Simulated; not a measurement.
All-electron atom: neutral thorium in [Rn] 6d2.5 7s1.5 (fractional occupations, a model configuration). All-electron calculation, scalar-relativistic Kohn-Sham, r2SCAN, spin-polarised, spherical densities, finite nucleus; open shells are filled with parallel spins first (spin-orbit coupling, left out, can overturn this in heavy ions); meta-GGA in the generalised Kohn-Sham scheme; Fermi nuclear charge, rms radius 5.7848 fm. Program: a radial shooting solver on a logarithmic mesh with Libxc functionals.

Normalised radial functions P(r) = r R(r), r in bohr:

```
   r/bohr * 6p down (the largest magnitude, 0.858, reaches the edge; | marks zero)
  0.00107                             *
 0.001473                             *
 0.002045                             *
 0.002817                             *
 0.003879                             |*
 0.005385                             |*
 0.007415                             |*
  0.01021                             | *
  0.01418                             |  *
  0.01952                             |   *
   0.0271                             |    *
  0.03732                             |    *
  0.05139                             | *
  0.07135                           * |
  0.09825                       *     |
   0.1353                       *     |
   0.1878                             | *
   0.2587                             |         *
   0.3591                             |    *
   0.4945                    *        |
    0.681               *             |
   0.9453                             |*
    1.302                             |                     *
    1.807                             |                          *
    2.489                             |                *
    3.427                             |      *
    4.758                             |*
    6.552                             *
    9.023                             *
    12.53                             *
```

6p down: eigenvalue -22.876 eV, 4 radial nodes at r = 0.0613, 0.174, 0.403, 0.926 bohr, <r> = 1.87 bohr, 90 % of the charge inside 2.68 bohr.

The calculation behind this needed 0.39 s of wall time on one thread (processor not recorded).
